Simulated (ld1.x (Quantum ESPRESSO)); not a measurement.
# U: TM pseudisation with PW91, fully relativistic reference atom.

uranium, norm-conserving Troullier–Martins (Kleinman–Bylander form), made with ld1.x (Quantum ESPRESSO) 7.5 (PW91, fully relativistic). Core [Xe] 4f14 5d10, reference 5f2 6s2 6p6 6d2 7s2 7p0. Waves: 6p (bound): rc 1.65 bohr; 6d (bound): rc 2.65 bohr; 5f (bound): rc 1.64 bohr; 6s (bound): rc 1.35 bohr. Local part: the s channel. Core correction: Bessel-smoothed model core, default radius (core density twice the valence density).

Open shells are filled in proportion to 2j + 1 (rel_dist='average').

Occupied shells without a wave of their own: 7s. They enter only through the test configuration that unscreens the potential, and ld1.x also counts them in the model core charge.

Poles of the logarithmic derivatives, all-electron (AE) and pseudo (PS). s: poles at -3.6, 3.0 (AE) and -3.6, 2.7 (PS) Ry. p1/2: poles at -2.2, 4.2 (AE) and -2.2, 4.0 (PS) Ry. p3/2: poles at -1.3 (AE) and -1.3, 4.7 (PS) Ry. d3/2: poles at 0.9 (AE) and 0.9 (PS) Ry. d5/2: poles at 1.1 (AE) and 1.0 (PS) Ry. f5/2: poles at -0.4, 4.3 (AE) and -0.4, 4.4 (PS) Ry. f7/2: poles at -0.3, 4.3 (AE) and -0.3, 4.5 (PS) Ry. Test radius 2.88 bohr.

* Configuration tests: 6 of 7 tests not solved or not reliable; not counted: 5f3 6s2 6p6 6d1 7s2 7p0 (pseudo-atom not self-consistent, printed error -1369 eV); 5f3 6s2 6p6 6d2 7s1 7p0 (pseudo-atom not self-consistent, printed error -1367 eV); 5f3 6s2 6p6 6d1.5 7s1.5 7p0 (pseudo-atom not self-consistent, printed error -1366 eV); 3 more

An occupied level of the Bessel-basis test differs from the generator's by 0.84 Ry, so cutoffs and ghosts were not judged. ld1.x takes every shell without a wave as core, so the model core holds the 7s electrons as well and exchange and correlation see them twice. This cancels in the reference configuration, but the file is broken for other ones, and its errors say nothing about a proper core correction.

Time and hardware: the calculation behind this took 15 s of wall time on one thread (processor not recorded).
